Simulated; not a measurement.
Reactions of Cl$_{2}$H$_{2}$O$_{2}$Zr, SMILES `[OH][Zr]([OH])([Cl])[Cl]`.

Gas-phase electronic energies from the program, PBE0-D4/def2-TZVP geometries. CBS: MP2 limit from def2 TZ/QZ plus the TZ coupled-cluster correction, frozen cores. This one scheme is used for every species. DFT in def2-TZVPP. B3LYP here is the variant with VWN-RPA as its local correlation; programs differ in this. def2 core potentials past Kr. For I, Zr outer-core shells are correlated without core-valence functions, which leaves a few kJ/mol of doubt a bond. Scalar relativity is left out up to krypton. One conformer a species, not always the lowest. Close contacts that the SMILES don't draw, and that count in the energies: H···Zr 2.73 Å in `CC[N](C)[Zr]([OH])([Cl])[Cl]`.

```json
{"reaction": "`[OH][Zr]([OH])([Cl])[Cl]` + benzene → `[OH][Zr]([OH])([Cl])[c]1ccccc1` + HCl", "ωB97X-V (kJ/mol)": "207", "HF/CBS(def2) (kJ/mol)": "230", "PBE-D4 (kJ/mol)": "197", "B3LYP-D4 (kJ/mol)": "202"}
{"reaction": "`[OH][Zr]([OH])([Cl])[Cl]` + `CC(C)[O][Zr]([OH])([OH])[O]C(C)C` → 2 `CC(C)[O][Zr]([OH])([OH])[Cl]`", "ωB97X-V (kJ/mol)": "-17", "HF/CBS(def2) (kJ/mol)": "-20", "PBE-D4 (kJ/mol)": "-16", "B3LYP-D4 (kJ/mol)": "-17"}
{"reaction": "`[OH][Zr]([OH])([Cl])[Cl]` + H₂O → `[OH][Zr]([OH])([OH])[Cl]` + HCl", "ωB97X-V (kJ/mol)": "33", "HF/CBS(def2) (kJ/mol)": "39", "PBE-D4 (kJ/mol)": "38", "B3LYP-D4 (kJ/mol)": "36"}
{"reaction": "`[OH][Zr]([OH])([Cl])[Cl]` + `C#C[SiH](F)F` → `C#[C][Zr]([OH])([OH])[Cl]` + `F[SiH](F)Cl`", "ωB97X-V (kJ/mol)": "71", "HF/CBS(def2) (kJ/mol)": "76", "PBE-D4 (kJ/mol)": "70", "B3LYP-D4 (kJ/mol)": "73"}
{"reaction": "`[OH][Zr]([OH])([Cl])[Cl]` + NH₃ → `[NH2][Zr]([OH])([Cl])[Cl]` + H₂O", "ωB97X-V (kJ/mol)": "69", "HF/CBS(def2) (kJ/mol)": "73", "PBE-D4 (kJ/mol)": "62", "B3LYP-D4 (kJ/mol)": "66"}
{"reaction": "`[OH][Zr]([OH])([Cl])[Cl]` + ethylmethylamine → `CC[N](C)[Zr]([OH])([Cl])[Cl]` + H₂O", "ωB97X-V (kJ/mol)": "59", "HF/CBS(def2) (kJ/mol)": "85", "PBE-D4 (kJ/mol)": "46", "B3LYP-D4 (kJ/mol)": "51"}
{"reaction": "`[OH][Zr]([OH])([Cl])[Cl]` + H₂S → `[OH][Zr]([OH])([SH])[Cl]` + HCl", "ωB97X-V (kJ/mol)": "72", "HF/CBS(def2) (kJ/mol)": "84", "PBE-D4 (kJ/mol)": "64", "B3LYP-D4 (kJ/mol)": "70"}
{"reaction": "`[OH][Zr]([OH])([Cl])[Cl]` + `[CH3][Zn][CH2]O` → `[OH][Zr]([OH])([OH])[Cl]` + `[CH3][Zn][CH2]Cl`", "ωB97X-V (kJ/mol)": "-18", "HF/CBS(def2) (kJ/mol)": "-16", "PBE-D4 (kJ/mol)": "-12", "B3LYP-D4 (kJ/mol)": "-15"}
{"reaction": "`[OH][Zr]([OH])([Cl])[Cl]` + HI → `[OH][Zr]([Cl])([Cl])[I]` + H₂O", "ωB97X-V (kJ/mol)": "-6", "HF/CBS(def2) (kJ/mol)": "-11", "PBE-D4 (kJ/mol)": "-18", "B3LYP-D4 (kJ/mol)": "-13"}
{"reaction": "`[OH][Zr]([OH])([Cl])[Cl]` + HCl → `[OH][Zr]([Cl])([Cl])[Cl]` + H₂O", "ωB97X-V (kJ/mol)": "-21", "HF/CBS(def2) (kJ/mol)": "-26", "PBE-D4 (kJ/mol)": "-29", "B3LYP-D4 (kJ/mol)": "-26"}
```

(1) Give the CCSD(T)/CBS values in the same order. (Best estimate.)

Largest T1 diagnostic: 0.017, for `[OH][Zr]([OH])([SH])[Cl]`.

Answers

(1) Computed: 199, -16, 39, 71, 63, 43, 68, -21, -24, -29 kJ/mol.

Wall-clock times of runs on species here (2 to 27 atoms): PBE-D4/def2-TZVPP single point (22 runs), 0.2 to 10 s each on 2 to 11 threads, plus one NVIDIA H100 GPU for 4 of the runs; PBE0-D4/def2-TZVPP single point (22 runs), 0.2 to 13 s each on 2 to 11 threads, plus one NVIDIA H100 GPU for 4 of the runs; B3LYP-D4/def2-TZVPP single point (22 runs), 0.25 to 23 s each on 2 to 11 threads, plus one NVIDIA H100 GPU for 4 of the runs; CCSD(T)/def2-TZVPP single point (20 runs), 0.25 s to 9.5 min each on 2 to 11 threads, plus one NVIDIA H100 GPU for 7 of the runs; PBE0-D4/def2-TZVP relaxation (22 runs), 0.6 s to 3 min each on 2 to 11 threads, plus one NVIDIA H100 GPU for 7 of the runs; PBE0-D4/def2-TZVP vibrational analysis (13 runs), 0.8 s to 3.5 min each on 2 to 4 threads, plus one NVIDIA H100 GPU for one of the runs. They ran on various AMD EPYC and Arm Neoverse processors (where recorded). Some hosts and some GPUs were shared, so the times are rough. The program was a development build.
